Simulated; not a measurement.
Cu(AsMe3)Me (C₄H₁₂AsCu). Total charge 0; singlet. Geometry PBE-D4/def2-SVP.

```xyz
18

Cu   -0.295   -1.434   -1.146
As    0.071    0.347    0.277
C     1.880    0.562    1.017
C    -0.237    2.156   -0.431
C    -0.996    0.427    1.926
H     1.931    1.446    1.682
H     2.599    0.680    0.184
H     2.148   -0.349    1.586
H     0.421    2.319   -1.305
H    -1.290    2.239   -0.764
H    -0.029    2.922    0.341
H    -2.070    0.461    1.660
H    -0.811   -0.487    2.521
H    -0.732    1.321    2.524
C    -0.599   -2.916   -2.329
H    -1.603   -2.860   -2.805
H    -0.542   -3.887   -1.790
H     0.154   -2.947   -3.147
```

The 6-31G sets use Cartesian d functions. B3LYP takes the VWN-RPA correlation.

Estimate the orbital energies around the gap (eV) with HF/6-31G, HF/def2-TZVP, PBE-D4/def2-TZVP, B97M-V/def2-TZVP, B3LYP-D4/6-31G.


```tsv
orbital	HF/6-31G	HF/def2-TZVP	PBE-D4/def2-TZVP	B97M-V/def2-TZVP	B3LYP-D4/6-31G
HOMO−13	-15.71	-15.72	-10.26	-10.76	-11.45
HOMO−12	-15.71	-15.72	-10.26	-10.76	-11.45
HOMO−11	-15.38	-15.40	-9.96	-10.47	-11.15
HOMO−10	-12.86	-13.43	-8.39	-8.78	-9.31
HOMO−9	-12.86	-13.43	-8.39	-8.78	-9.31
HOMO−8	-12.52	-13.04	-8.00	-8.32	-9.06
HOMO−7	-12.52	-12.80	-8.00	-8.32	-9.06
HOMO−6	-11.88	-12.80	-7.89	-8.18	-8.61
HOMO−5	-11.38	-12.63	-5.75	-5.93	-6.19
HOMO−4	-11.38	-12.63	-5.30	-5.54	-5.38
HOMO−3	-10.87	-11.72	-5.30	-5.54	-5.38
HOMO−2	-10.87	-11.72	-5.15	-5.39	-4.98
HOMO−1	-9.58	-10.22	-5.15	-5.39	-4.98
HOMO	-7.36	-7.76	-4.45	-4.49	-4.75
LUMO	2.55	2.24	-0.72	-0.59	-0.15
LUMO+1	2.55	3.10	-0.72	-0.59	-0.15
LUMO+2	3.71	3.10	-0.39	-0.34	0.91
LUMO+3	4.97	3.42	0.23	0.37	1.76
LUMO+4	5.25	4.58	0.78	1.03	2.15
LUMO+5	5.25	5.05	1.47	1.65	2.15
```

Time and hardware: 5 timed runs behind this (inputs of 18 atoms) needed 1.4 to 23 s of wall time each (median 6 s), on 4 threads of Arm Neoverse V1. Of these: B3LYP-D4/6-31G single point, 2.9 s; PBE-D4/def2-TZVP single point, 6 s; B97M-V/def2-TZVP single point, 23 s. Launch command: `dft run in.yaml --threads 4 --pin off --events-out ev --progress --plain --max-ram 4787MiB`. Each time covers all that its run computed. The hosts were shared with other jobs. The program was a development build.
